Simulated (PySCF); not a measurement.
Bonds (- single, = double, # triple, : aromatic): C1-S2, S2-Si3, Si3-C4, C4-C5, C5-O6, O6-C7, C7-C8, C8-Si3. C1 carries H9, H10, H11; Si3 carries H12; C4 carries H13, H14; C5 carries H15, H16; C7 carries H17, H18; C8 carries H19, H20. H14, H16, H18, H19 are cis to S2 on the ring; H13, H15, H17, H20 are trans to S2 on the ring.

Averaged over atoms made equivalent by symmetry, fast rotation or ring inversion, one conformer, non-relativistic Hamiltonian, in vacuum. Coordinates at the PBE0-D3(BJ)/def2-SVP level; PBE0/pcSseg-1 with gauge-including orbitals; PySCF 2.14.0 with density-fitted response routines.

List the cross peaks expected in HSQC, COSY and HMBC spectra.

Answers



HSQC (one-bond C–H):
```csv
δH,δC
4.07 (H15/H17),67.2 (C5/C7)
3.49 (H16/H18),67.2 (C5/C7)
1.89 (H9/H10/H11),12.8 (C1)
0.97 (H13/H20),13.0 (C4/C8)
0.51 (H14/H19),13.0 (C4/C8)
```

COSY cross peaks (H two or three bonds apart, from the bond graph; peaks can be absent where the dihedral angle is near 90°):
```csv
δH,δH
4.88 (H12),0.97 (H13/H20)
4.88 (H12),0.51 (H14/H19)
4.07 (H15/H17),3.49 (H16/H18)
4.07 (H15/H17),0.97 (H13/H20)
4.07 (H15/H17),0.51 (H14/H19)
3.49 (H16/H18),0.97 (H13/H20)
3.49 (H16/H18),0.51 (H14/H19)
0.97 (H13/H20),0.51 (H14/H19)
```

HMBC (two and three bonds, from the bond graph):
```csv
δH,δC
4.88 (H12),"67.2 (C5/C7), 13.0 (C4/C8), 12.8 (C1)"
4.07 (H15/H17),"67.2 (C5/C7), 13.0 (C4/C8)"
3.49 (H16/H18),"67.2 (C5/C7), 13.0 (C4/C8)"
0.97 (H13/H20),"67.2 (C5/C7), 13.0 (C4/C8)"
0.51 (H14/H19),"67.2 (C5/C7), 13.0 (C4/C8)"
```

Referencing at the same level of theory: TMS for $^{1}$H and $^{13}$C.

Short H···H contacts in this conformer between protons four or more bonds apart (candidates for NOE cross peaks, intensity ∝ r⁻⁶): H10···H14 2.60 Å.

Shifts are as computed. Against solution values, carbons near 30 ppm lie about +2 ppm off and those near 130 ppm about +5 ppm. Of 1211 compounds with measured shifts, 218 miss one by over three times the rms of a fit or turn the order of signals round; such compounds aren't used in these exercises.

Run time: the PBE0/pcSseg-1 NMR shielding run behind this (20 atoms in its input) took 66 s of wall time on one thread of Arm Neoverse N1, with a peak memory of 0.98 GiB. The host was shared with other jobs.
